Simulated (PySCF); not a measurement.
## C₆ coefficients of unlike pairs at B3LYP

Calculated with PySCF 2.14 from the dipole response of each species, C₆(A,B) = (3/π) ∫ α_A(iu) α_B(iu) du, in atomic units, from isotropic polarisabilities. For ions this is the dispersion term alone; charge-induced terms of lower order in 1/R come first.

```json
{"species": "At³⁺", "configuration": "[Xe] 4f14 5d10 6s2 6p2 (3P)", "basis": "aug-cc-pVQZ-PP with ECP60MDF (7s7p5d3f2g)", "relativity": "core potential", "α (bohr³)": "11.17", "C₆ (like pair)": "75.03"}
{"species": "Mn", "configuration": "[Ar] 3d5 4s2 (6S)", "basis": "aug-cc-pVTZ with one added diffuse shell each of s, p, d, f, g type (9s8p6d4f3g)", "relativity": "none", "α (bohr³)": "71.27", "C₆ (like pair)": "675.4"}
{"species": "Be", "configuration": "[He] 2s2 (1S)", "basis": "dyall-acv3z (15s9p4d2f)", "relativity": "none", "α (bohr³)": "43.22", "C₆ (like pair)": "258.4"}
```

Task: Estimate C₆ for Be with Mn.

Result: The integral gives 416.8. The combination rule 2 C_A C_B / (C_A α_B/α_A + C_B α_A/α_B) gives 417.7 and the geometric mean 417.8.

No spin-orbit coupling is included, so At³⁺, close to jj coupling, stand for model states.

The other pairs:

```tsv
pair	C₆
Be, At³⁺	108.7
Mn, At³⁺	182.3
```
